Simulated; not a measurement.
A set of 12 reactions (ligand exchange), with CCSD(T)/CBS values in kJ/mol:

| reaction | ΔE |
| --- | --- |
| `B[NH][AlH][SeH]` + HCl → `B[NH][AlH][Cl]` + H₂Se | -37.5 |
| `F/[C]([GaH2])=[CH]/[AlH2]` + `[CH3][AlH][OH]` → `[CH3][AlH][O][GaH2]` + `F/C=[CH]/[AlH2]` | -68.4 |
| `CN([SiH3])CO` + `[OH][In]([OH])[SH]` → `[OH][In]([SH])[O][SiH3]` + `CNCO` | -58.9 |
| `C[SiH](C)[SiH2]F` + `BN[SiH2]C` → `BN([SiH2]C)[SiH](C)C` + `F[SiH3]` | -65.8 |
| `F/[C]([GaH2])=[CH]/[AlH2]` + `[SiH3][SiH2]S` → `[SiH3][SiH2][S][GaH2]` + `F/C=[CH]/[AlH2]` | -98.2 |
| `C[N](C)[AlH][OH]` + HCl → `[OH][AlH][Cl]` + `CNC` | -80.7 |
| `[OH][GaH][S][SiH3]` + `[CH3][InH][SH]` → `[CH3][InH][S][SiH3]` + `[OH][GaH][SH]` | -1.6 |
| `B[NH][AlH][SeH]` + H–F → `[F][AlH][SeH]` + `BN` | -105.2 |
| `F[Si]1([SiH3])CC1` + `FC(F)(F)S` → `FC(F)(F)S[SiH3]` + `F[SiH]1CC1` | -48.6 |
| `C[Si](O)(O)[SiH3]` + H₂S → `C[Si](O)([SiH3])S` + H₂O | 33.8 |
| `F[B-]1(F)OC=CC=[O+]1` + NH₃ → `NB(F)F` + `O=C/C=C\O` | 38.8 |
| `C[O][InH][NH2]` + CH₃OH → `C[O][InH][O]C` + NH₃ | -15.6 |

Computed with an electronic-structure code on PBE0-D4/def2-TZVP structures; ΔE is electronic, products minus reactants. CBS: MP2 limit from def2 TZ/QZ plus the TZ coupled-cluster correction, frozen cores. This one scheme is used for every species. Double bonds are as drawn, so ΔE can hold a change between cis and trans. DFT in def2-TZVPP. B3LYP here is the variant with VWN-RPA as its local correlation; programs differ in this. Elements past krypton have def2 core potentials. For Ga, In, Se outer-core shells are correlated without core-valence functions, which leaves a few kJ/mol of doubt a bond. Scalar relativity is left out up to krypton. Each species was taken in one conformer, which may not be the lowest. Close contacts that the SMILES don't draw, and that count in the energies: H···Al 1.99 Å in `B[NH][AlH][Cl]`; H···Al 1.91 Å in `F/[C]([GaH2])=[CH]/[AlH2]`.

Task: Give the mean, mean absolute and largest difference (level minus CCSD(T)/CBS, kJ/mol) for: r2SCAN-D4, PBE0-D4, ωB97M-V, r2SCAN, PBE0, B3LYP, HF/def2-TZVPP, MP2/def2-TZVPP, CCSD/def2-TZVPP, CCSD(T)/def2-TZVPP, HF/def2-QZVPP, SCS-MP2/def2-QZVPP, HF/CBS(def2), MP2/CBS(def2). (Best estimate.)

Result: Computed: 
```tsv
level	mean	mean absolute	largest
r2SCAN-D4	0.3	3.9	10.3
PBE0-D4	2.7	5.0	16.7
ωB97M-V	-0.3	2.6	-5.1
r2SCAN	0.2	4.4	13.5
PBE0	2.3	6.1	25.3
B3LYP	-1.0	7.4	20.3
HF/def2-TZVPP	-6.6	12.8	-39.2
MP2/def2-TZVPP	-1.2	3.2	-10.0
CCSD/def2-TZVPP	0.7	2.8	-9.6
CCSD(T)/def2-TZVPP	1.4	2.3	5.5
HF/def2-QZVPP	-7.2	12.8	-40.6
SCS-MP2/def2-QZVPP	-2.9	3.7	-12.2
HF/CBS(def2)	-7.3	12.8	-40.8
MP2/CBS(def2)	-2.7	3.5	-9.2
```

The largest T1 diagnostic in the set is 0.018, for `O=C/C=C\O` (customary mark 0.02).

CCSD(T)/CBS is a level of theory with its own doubt, and the functionals carry their triple-zeta basis error, so these figures describe this set and don't rank the functionals.

Wall-clock times of runs on species here (2 to 21 atoms): PBE0-D4/def2-TZVPP single point (43 runs), 0.15 to 9 s each on 2 to 4 threads, plus one NVIDIA H100 GPU for one of the runs; B97M-V/def2-TZVPP single point (42 runs), 0.45 to 20 s each on 2 to 4 threads, plus one NVIDIA H100 GPU for one of the runs; wB97M-V/def2-TZVPP single point (43 runs), 0.55 to 27 s each on 2 to 4 threads, plus one NVIDIA H100 GPU for one of the runs; MP2/def2-QZVPP single point (32 runs), 6 to 56 s each on 2 to 4 threads, plus one NVIDIA H100 GPU for one of the runs; PBE0-D4/def2-TZVP relaxation (43 runs), 0.6 s to 2.6 min each on 2 to 4 threads, plus one NVIDIA H100 GPU for one of the runs; PBE0-D4/def2-TZVP vibrational analysis (41 runs), 0.8 s to 6.3 min each on 2 to 4 threads. They ran on various AMD EPYC, Arm Neoverse and Intel Xeon processors (where recorded). Some hosts and some GPUs were shared, so the times are rough. The program was a development build.
